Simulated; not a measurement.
Program: an electronic-structure code. Geometries: PBE0-D4/def2-TZVP. ΔE: electronic, gas phase. CBS: MP2 limit from def2 TZ/QZ plus the TZ coupled-cluster correction, frozen cores. Functionals use def2-TZVPP. B3LYP here is the variant with VWN-RPA as its local correlation; programs differ in this. HSE06 is defined as in plane-wave codes. Elements past krypton have def2 core potentials. For Sn outer-core shells are correlated without core-valence functions, which leaves a few kJ/mol of doubt a bond. Each species was taken in one conformer, which may not be the lowest.

`C[Si](O)(F)Cl` + `[NH2][Sn][F]` → `C[Si](F)(F)Cl` + `[NH2][Sn][OH]`  (redistribution)

```csv
level,ΔE (kJ/mol),difference from CCSD(T)/CBS
LDA (SPW92),14.3,4.9
PBE-D4,14.9,5.5
revPBE-D4,15.5,6.1
BLYP-D4,15.2,5.8
r2SCAN-D4,13.9,4.5
B97M-V,14.8,5.4
PBE0-D4,14.7,5.3
B3LYP-D4,15.1,5.7
r2SCANh-D4,13.9,4.5
r2SCAN0-D4,13.9,4.5
HSE06-D4,14.6,5.2
BHLYP-D4,14.9,5.5
CAM-B3LYP-D4,15.8,6.4
ωB97X-V,15.2,5.8
ωB97M-V,14.2,4.8
B2PLYP,11.6,2.2
PBE,14.6,5.2
revPBE,14.3,4.9
BLYP,14.5,5.1
r2SCAN,13.8,4.4
PBE0,14.4,5.0
B3LYP,14.6,5.2
r2SCANh,13.8,4.4
r2SCAN0,13.8,4.4
HSE06,14.3,4.9
BHLYP,14.8,5.4
CAM-B3LYP,15.5,6.1
LC-ωPBE,17.2,7.8
RPA@PBE/def2-TZVPP,6.5,-2.9
HF/def2-SVP,24.9,15.5
MP2/def2-SVP,17.1,7.7
CCSD/def2-SVP,18.4,9.0
CCSD(T)/def2-SVP,17.4,8.0
MP2/def2-TZVPP,6.4,-3.0
SCS-MP2/def2-TZVPP,7.4,-2.0
CCSD/def2-TZVPP,8.1,-1.3
CCSD(T)/def2-TZVPP,7.5,-1.9
MP2/def2-QZVPP,7.6,-1.8
SCS-MP2/def2-QZVPP,8.5,-0.9
HF/CBS(def2),14.1,4.7
CCSD(T)/CBS,9.4,0
```

Largest T1 diagnostic among the species: 0.017.

Leaving LDA and LC-ωPBE aside and taking each functional with its dispersion term where it has one, the values, not all of them listed here, spread over 4.5 kJ/mol, from PBE-QIDH to CAM-B3LYP-D4. At CCSD(T), def2-SVP lies +8.0 kJ/mol from the extrapolated value and def2-TZVPP −1.9 kJ/mol.

CCSD(T)/CBS has its own doubt, a few kJ/mol and more with outer-core shells, so smaller differences from it don't rank the levels.

Wall times of runs on species here (5 to 9 atoms): BLYP-D4/def2-TZVPP single point (4 runs), 0.7 to 1.8 s each; PBE0-D4/def2-TZVPP single point (4 runs), 0.9 to 2.7 s each; HSE06-D4/def2-TZVPP single point (2 runs), 1.1 to 3 s each; BHLYP-D4/def2-TZVPP single point (4 runs), 0.95 to 3 s each; wB97M-V/def2-TZVPP single point (4 runs), 3.1 to 10 s each; PBE0-D4/def2-TZVP vibrational analysis (4 runs), 23 s to 1.8 min each. They ran on 2 to 4 threads of Arm Neoverse V2 or Intel Xeon Platinum 8488C (where recorded). Some hosts were shared with other jobs. The program was a development build.
